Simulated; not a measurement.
Problem. Species: neutral flerovium. Configuration: [Rn] 5f14 6d10 7s2 6f2 (a chosen configuration; the ground configuration is not known). All-electron calculation, Dirac Kohn-Sham, SOGGA, spin-unpolarised, spherical densities, finite nucleus; open shells fill j = l - 1/2 first; Fermi nuclear charge, rms radius 6.1 fm (estimated from 0.836 A^(1/3) + 0.57 fm). Program: a radial shooting solver on a logarithmic mesh with Libxc functionals. Some entries of the table are withheld. Estimate them.

orbital  occ.  eigenvalue (hartree)  <1/r> (bohr^-1)  <r> (bohr)
1s1/2       2                   (1)            194.7    0.009490
2s1/2       2             -1513.399            52.56     0.03887
2p1/2       2             -1478.573            53.61         (2)
2p3/2       4             -1037.328            29.37         (3)
3s1/2       2             -407.4362            18.29      0.1034
3p1/2       2             -389.5377            18.44         (4)
3p3/2       4             -282.5420            12.00         (5)
3d3/2       4             -253.6489            11.90      0.1020
3d5/2       6             -235.7976            10.98      0.1086
4s1/2       2             -117.6613            7.750      0.2219
4p1/2       2             -108.7065            7.707      0.2170
4p3/2       4             -78.04635            5.521      0.2616
4d3/2       4                   (6)            5.354      0.2527
4d5/2       6                   (7)            5.026      0.2644
4f5/2       6             -40.59986              (8)      0.2434
4f7/2       8             -39.16418              (9)      0.2488
5s1/2       2             -31.34890            3.582      0.4378
5p1/2       2             -27.27725            3.491      0.4436
5p3/2       4             -18.37776            2.643      0.5303
5d3/2       4             -12.40369            2.443      0.5584
5d5/2       6             -11.16012            2.306      0.5837
6s1/2       2              -6.26736            1.605      0.8862
6p1/2       2              -4.75735            1.498      0.9400
5f5/2       6              -4.07427            1.949      0.6668
5f7/2       8              -3.80327            1.898      0.6826
6p3/2       4              -2.82471            1.132       1.166
6d3/2       4              -1.08044           0.8833       1.471
6d5/2       6              -0.91832           0.8202       1.573
7s1/2       2              -0.89634           0.6185       2.095
7p1/2       0              -0.54950           0.5225       2.452
7p3/2       0              -0.33299           0.3905       3.203
7d3/2       0              -0.09305           0.2101       5.888
7d5/2       0              -0.08656           0.1970       6.252
6f5/2       2              -0.02138           0.1124       10.48
6f7/2       0              -0.02131           0.1119       10.50

Solution. 
(1) 1s1/2 eigenvalue (hartree): -7381.772
(2) 2p1/2 <r> (bohr): 0.02993
(3) 2p3/2 <r> (bohr): 0.04369
(4) 3p1/2 <r> (bohr): 0.09525
(5) 3p3/2 <r> (bohr): 0.1198
(6) 4d3/2 eigenvalue (hartree): -63.94132
(7) 4d5/2 eigenvalue (hartree): -59.09013
(8) 4f5/2 <1/r> (bohr^-1): 4.816
(9) 4f7/2 <1/r> (bohr^-1): 4.694

Cost: the run behind this took 0.34 s of wall time on one thread (processor not recorded).
